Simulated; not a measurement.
Mc, 115 electrons, occupied as [Rn] 5f14 6d10 7s2 7p3 (a chosen configuration; the ground configuration is not known).

Calculated with a radial shooting solver on a logarithmic mesh with Libxc functionals: scalar-relativistic Kohn-Sham, r2SCAN, spin-polarised, spherical densities, finite nucleus; open shells are filled with parallel spins first (spin-orbit coupling, left out, can overturn this in heavy ions); meta-GGA in the generalised Kohn-Sham scheme; Fermi nuclear charge, rms radius 6.1 fm (estimated from 0.836 A^(1/3) + 0.57 fm); hard spherical wall at 1.5 bohr.

Energy parts (hartree):
total: -50321.5191
kinetic: 68861.5988
electron-nucleus: -137008.4768
Hartree: 18558.7101
exchange-correlation: -733.3513

Orbitals (lengths in bohr, moments of r in powers of bohr; <r^-3> diverges for s and p1/2):
orbital,occ.,eigenvalue (hartree),<r^-3>
1s up,1,-7599.912,-
1s down,1,-7599.870,-
2s up,1,-1563.371,-
2s down,1,-1563.358,-
2p up,3,-1147.946,132500
2p down,3,-1147.923,132500
3s up,1,-416.7283,-
3s down,1,-416.7106,-
3p up,3,-306.1846,35310
3p down,3,-306.1674,35310
3d up,5,-242.6831,2957
3d down,5,-242.6642,2957
4s up,1,-115.6742,-
4s down,1,-115.6424,-
4p up,3,-79.98276,10350
4p down,3,-79.95448,10350
4d up,5,-55.80410,819.4
4d down,5,-55.77212,819.6
4f up,7,-33.84864,191.2
4f down,7,-33.81672,191.3
5s up,1,-25.93801,-
5s down,1,-25.87501,-
5p up,3,-14.28243,2885
5p down,3,-14.23629,2879
5d up,5,-5.60740,197.9
5d down,5,-5.55510,198.0
6s up,1,-0.73963,-
6s down,1,-0.68042,-
5f up,7,2.21782,33.45
5f down,7,2.27931,33.48
6p up,3,3.01078,919.2
6p down,3,3.03774,907.8
6d up,5,6.76227,92.31
6d down,5,6.79277,92.31
6f up,0,11.18712,29.33
6f down,0,11.25312,29.65
7s up,1,11.69887,-
7s down,1,11.90089,-
7p up,3,16.59249,1547
7p down,0,16.87316,1557
7d up,0,21.26098,157.6
7d down,0,21.52723,156.1

The highest occupied level is 7p up at 451.50 eV. The configuration is held as typed, so some empty levels lie below it. The spin density at the nucleus is -421.7 e/bohr^3 (1s -170.7, 2s 111.6, 3s 119.6, 4s 84.9, 5s 149.0, 6s 223.6, 7s -939.6). The electron density at the nucleus is 5.386e+07 e/bohr^3 (large components only). Spin moment in Bohr magnetons: 3. The density falls to 0.001 e/bohr^3 at r = 1.49 bohr. Summed over all electrons, <r^2> = 37.58 bohr^2, which gives a Langevin (diamagnetic) susceptibility term of -29.8 x 10^-6 cm^3/mol. The pressure on the wall is 346000 GPa.

Time and hardware: the run behind this took 0.31 s of wall time on one thread (processor not recorded).
